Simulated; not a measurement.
Species: CNO, net charge 0, doublet state. 
Geometry from a B3LYP-D3(BJ)/def2-TZVP optimisation:
SMILES: N#C[O]
```xyz
3

O      0.0000     0.0000    -1.1348
C      0.0000     0.0000     0.0405
N      0.0000     0.0000     1.2622
```
Charge 0, spin multiplicity 2.

Wanted: vertical ionisation energy (to the triplet state of charge +1; each state is the SCF solution reached for its spin; the UHF <S^2> is 2.27 for the triplet (pure: 2.00)), in eV. Frozen core in correlated methods unless marked; unrestricted references for open shells; no spin-orbit coupling. No relativistic terms. CBS(X,Y): correlation extrapolated as X^-3; Hartree-Fock from the larger set. The bracket is a focal-point correction in the basis named.

| level | program | vertical ionisation energy (eV) |
|---|---|---|
| SVWN5/def2-TZVPD | unnamed code | 12.29 |
| PBE/def2-TZVPD | unnamed code | … |
| B3LYP/def2-TZVPD | unnamed code | 12.14 |
| CAM-B3LYP/def2-TZVPD | unnamed code | … |
| MP2/aug-cc-pVTZ | unnamed code | 12.46 |
| RI-MP2/CBS(aug-cc-pVTZ,aug-cc-pVQZ) | unnamed code | 12.63 |
| RI-MP2/CBS(aug-cc-pVTZ,aug-cc-pVQZ)+[CCSD(T)-MP2]/aug-cc-pVTZ | unnamed code | 12.17 |

Q: What belongs in the gaps?

A: 
- PBE/def2-TZVPD, vertical ionisation energy (eV): 12.01
- CAM-B3LYP/def2-TZVPD, vertical ionisation energy (eV): 12.18
